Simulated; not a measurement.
Reaction (hydrogenolysis of a C–N bond): `BOC(=C)N` + H₂ → `BOC=C` + NH₃

Computed with an electronic-structure code on PBE0-D4/def2-TZVP structures; ΔE is electronic, products minus reactants. CCSD(T)/CBS is the MP2 limit (def2-TZVPP, def2-QZVPP) plus CCSD(T) − MP2 in def2-TZVPP, frozen cores. This one scheme is used for every species. Each species was taken in one conformer, which may not be the lowest.

`BOC(=C)N`:

```xyz
11

B     1.473   -1.196   -0.489
O     0.414   -0.457   -0.874
C    -0.437    0.267   -0.084
C    -1.334    1.047   -0.686
N    -0.327    0.044    1.272
H     2.062   -1.754   -1.365
H     1.821   -1.280    0.656
H    -2.017    1.655   -0.110
H    -1.398    1.056   -1.763
H     0.615   -0.063    1.615
H    -0.872    0.682    1.829
```

H₂:

```xyz
2

H    -0.124   -0.055    0.348
H     0.124    0.055   -0.348
```

`BOC=C`:

```xyz
9

B    -1.308    0.432   -1.203
O    -0.770    0.234    0.019
C     0.526   -0.165    0.186
C     1.039   -0.356    1.388
H    -2.449    0.780   -1.236
H    -0.639    0.255   -2.185
H     1.082   -0.307   -0.737
H     2.069   -0.671    1.487
H     0.450   -0.202    2.282
```

NH₃:

```xyz
4

N     0.217   -0.011    0.179
H     0.053   -0.904   -0.269
H    -0.643    0.249    0.646
H     0.373    0.667   -0.556
```

| species | CCSD(T)/CBS(def2) energy (Eh) |
| --- | --- |
| `BOC(=C)N` | -234.38678 |
| H₂ | -1.17544 |
| `BOC=C` | -179.07799 |
| NH₃ | -56.50880 |

(1) Work out ΔE.

Largest T1 diagnostic among the species: 0.014.

Results:

(1) ΔE = (-179.07799) + (-56.50880) − (-234.38678) − (-1.17544) = -0.02457 Eh = -64.5 kJ/mol.

The D4 term adds +8.7 kJ/mol with B3LYP and +4.6 kJ/mol with PBE0; it sums over pairs of atoms, weighted by their polarisabilities, and B3LYP, whose exchange is more repulsive, gets the larger term. In def2-TZVPP, CCSD(T) changes the Hartree–Fock value by +15.9 kJ/mol (the triples alone add +4.9 kJ/mol) and MP2 changes it by +20.4 kJ/mol. From PBE to PBE0 (25 % exact exchange), in def2-TZVPP and without D4, ΔE moves by −4.7 kJ/mol.

B3LYP here is the variant with VWN-RPA as its local correlation; programs differ in this.

Wall-clock times of runs on species here (2 to 11 atoms): PBE0-D4/def2-TZVPP single point (4 runs), 0.05 to 2 s each on 2 to 4 threads; PBE0-D4/def2-TZVP relaxation (4 runs), 0.15 to 38 s each on 2 to 4 threads; CCSD(T)/def2-QZVPP single point (2 runs), 0.15 to 10 s each on 2 threads; CCSD(T)/def2-TZVPP single point (4 runs), 0.1 s to 1.7 min each on 2 to 4 threads; PBE0-D4/def2-TZVP vibrational analysis (3 runs), 0.15 to 33 s each on 2 to 4 threads; MP2/def2-QZVPP single point (2 runs), 6 to 17 s each on 4 threads. They ran on AMD EPYC 7R13 or Arm Neoverse V1 (where recorded). Some hosts were shared, so the times are rough. The program was a development build.
